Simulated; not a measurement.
Values are calculated unless marked as measured or tabulated.
Bh LVII, 51 electrons, occupied as [Kr] 4d10 5s2 5p3 (not the ground configuration).

Code: a radial shooting solver on a logarithmic mesh with Libxc functionals. Model: scalar-relativistic Kohn-Sham, SCAN, spin-polarised, spherical densities, finite nucleus; open shells are filled with parallel spins first; meta-GGA in the generalised Kohn-Sham scheme; Fermi nuclear charge, rms radius 5.97 fm (estimated from 0.836 A^(1/3) + 0.57 fm).

Energy parts (eV):
| part | energy |
|---|---|
| total | -1064156.97 |
| kinetic | 1375668.99 |
| electron-nucleus | -2642845.04 |
| Hartree | 216497.40 |
| exchange-correlation | -13478.33 |

Orbitals (lengths in bohr, moments of r in powers of bohr; r(max) is where P^2 peaks):
| orbital | occ. | eigenvalue (eV) | <1/r> | <r^4> | r(max) |
|---|---|---|---|---|---|
| 1s up | 1 | -173007.5 | 166.9 | 8.312e-08 | 0.005937 |
| 1s down | 1 | -173005.5 | 166.9 | 8.312e-08 | 0.005937 |
| 2s up | 1 | -36890.05 | 39.44 | 0.00001044 | 0.03745 |
| 2s down | 1 | -36888.45 | 39.44 | 0.00001043 | 0.03746 |
| 2p up | 3 | -29259.27 | 29.47 | 0.00001162 | 0.03389 |
| 2p down | 3 | -29257.10 | 29.47 | 0.00001161 | 0.03389 |
| 3s up | 1 | -11947.82 | 14.32 | 0.0003578 | 0.1073 |
| 3s down | 1 | -11946.41 | 14.32 | 0.0003577 | 0.1073 |
| 3p up | 3 | -9876.578 | 11.62 | 0.0004886 | 0.1141 |
| 3p down | 3 | -9874.979 | 11.62 | 0.0004884 | 0.1141 |
| 3d up | 5 | -8512.822 | 10.52 | 0.0003831 | 0.09428 |
| 3d down | 5 | -8510.786 | 10.52 | 0.0003830 | 0.09429 |
| 4s up | 1 | -5184.850 | 6.631 | 0.005627 | 0.2317 |
| 4s down | 1 | -5182.284 | 6.624 | 0.005628 | 0.2319 |
| 4p up | 3 | -4455.510 | 5.638 | 0.007971 | 0.2520 |
| 4p down | 3 | -4453.338 | 5.635 | 0.007942 | 0.2522 |
| 4d up | 5 | -3916.246 | 5.152 | 0.008591 | 0.2500 |
| 4d down | 5 | -3913.010 | 5.154 | 0.008543 | 0.2502 |
| 5s up | 1 | -2813.597 | 3.612 | 0.05192 | 0.4271 |
| 5s down | 1 | -2795.826 | 3.629 | 0.05155 | 0.4260 |
| 5p up | 3 | -2503.725 | 3.187 | 0.07120 | 0.4639 |

The highest occupied level is 5p up at -2503.7 eV. Summed over all electrons, <r^2> = 2.730 bohr^2, which gives a Langevin (diamagnetic) susceptibility term of -2.16 x 10^-6 cm^3/mol. The density falls to 0.001 e/bohr^3 at r = 1.02 bohr. Spin moment in Bohr magnetons: 3. The spin density at the nucleus is -93.3 e/bohr^3 (1s -126.7, 2s 55.8, 3s 213.2, 4s 358.4, 5s -594.0).

Empty levels of this run are not shown, since the potential may be unsettled where no density lies.

Timing: the calculation behind this took 0.48 s of wall time on one thread (processor not recorded).
